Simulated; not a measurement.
All values below come from an electronic-structure code with PBE-D3(BJ)/def2-SVP // B3LYP-D3(BJ)/def2-SVP. Gas-phase values, no solvent.  In the def2 sets, heavy atoms carry core potentials.

Reference species: adamantane-like cage (HSn)3(2,2,2-trifluoroethylSn)O6 (neutral, multiplicity 1).

```
Item              Value
-------------  --------
HOMO–LUMO gap   3.74 eV
LUMO           -2.80 eV
```

Changed species: adamantane-like cage (HSn)3(phenylSn)O6 (Y = phenyl; the reference has Y = 2,2,2-trifluoroethyl).

Task: Predict the effect on the HOMO–LUMO gap and LUMO.

Result: the HOMO–LUMO gap stays essentially unchanged; the LUMO rises by 0.23 eV, to -2.57 eV.
